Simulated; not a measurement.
Consider the redistribution: `F[SiH2][CH2][GeH3]` + `BB1C=NC1` → `B[SiH2][CH2][GeH3]` + `FB1C=NC1`.

Computed with an electronic-structure code on PBE0-D4/def2-TZVP structures; ΔE is electronic, products minus reactants. CCSD(T)/CBS adds triple-zeta CCSD(T) − MP2 to the extrapolated MP2 energy (def2 sets, frozen cores). DFT in def2-TZVPP. B3LYP here is the variant with VWN-RPA as its local correlation; programs differ in this. For Ge outer-core shells are correlated without core-valence functions, which leaves a few kJ/mol of doubt a bond. Scalar relativity is left out up to krypton. Each species was taken in one conformer, which may not be the lowest. Close contacts that the SMILES don't draw, and that count in the energies: N···B 1.93 Å in `BB1C=NC1`; N···B 2.03 Å in `FB1C=NC1`.

| level | ΔE (eV) |
| --- | --- |
| r2SCAN-D4 | 0.22 |
| B3LYP-D4 | 0.15 |
| ωB97X-V | 0.14 |
| B3LYP | 0.15 |
| CCSD/def2-TZVPP | 0.11 |
| CCSD(T)/def2-TZVPP | 0.12 |
| HF/def2-QZVPP | 0.08 |
| SCS-MP2/def2-QZVPP | 0.23 |

Question: What does CCSD(T)/CBS give? (An estimate is asked.)

Answer: The calculation gave: +0.19 eV. The listed levels differ from it by 0.03, -0.04, -0.05, -0.04, -0.08, -0.07, -0.11, 0.04 eV.

Largest T1 diagnostic among the species: 0.015.

In def2-TZVPP, CCSD(T) changes the Hartree–Fock value by +0.06 eV (the triples alone add +0.02 eV) and MP2 changes it by +0.18 eV.

CCSD(T)/CBS has its own doubt, a few kJ/mol and more with outer-core shells, so smaller differences from it don't rank the levels.

Wall times of runs on species here (8 to 13 atoms): PBE0-D4/def2-TZVPP single point (4 runs), 2.7 to 6 s each; r2SCAN-D4/def2-TZVPP single point (4 runs), 4 to 8.5 s each; PBE0-D4/def2-TZVP relaxation (4 runs), 17 to 44 s each; PBE0-D4/def2-TZVP vibrational analysis (3 runs), 1.9 to 3.2 min each. They ran on 2 to 4 threads of Arm Neoverse V1 (where recorded). Some hosts were shared, and the program was a development build.
